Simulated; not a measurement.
Species: Co4+. Configuration: [Ar] 3d4.5 4d0.5 (fractional occupations, a model configuration).

All-electron calculation, non-relativistic Kohn-Sham, revPBE, spin-polarised, spherical densities, point nucleus; open shells are filled with parallel spins first. Program: a radial shooting solver on a logarithmic mesh with Libxc functionals.

Energy parts (eV):
| part | energy |
|---|---|
| total | -37489.006 |
| kinetic | 37464.034 |
| electron-nucleus | -87786.956 |
| Hartree | 14389.949 |
| exchange-correlation | -1556.033 |

Orbitals (lengths in bohr, moments of r in powers of bohr; r(90%) holds 90 % of the orbital's charge):
orbital  occ.  eigenvalue (eV)  r(90%)
1s up       1        -7585.564   0.101
1s down     1        -7585.581   0.101
2s up       1        -954.8367   0.401
2s down     1        -951.7194   0.399
2p up       3        -837.7750   0.370
2p down     3        -835.4804   0.369
3s up       1        -168.7203    1.13
3s down     1        -162.4890    1.14
3p up       3        -133.2772    1.20
3p down     3        -127.0993    1.21
3d up     4.5         -74.4821    1.38
3d down     0         -68.3343    1.43
4d up     0.5         -26.5672    4.09

The highest occupied level is 4d up at -26.567 eV. The configuration is held as typed, so some empty levels lie below it. The density falls to 0.001 e/bohr^3 at r = 3.42 bohr. Summed over all electrons, <r^2> = 14.61 bohr^2, which gives a Langevin (diamagnetic) susceptibility term of -11.6 x 10^-6 cm^3/mol.

Cost: the run behind this took 0.12 s on one thread (processor not recorded).
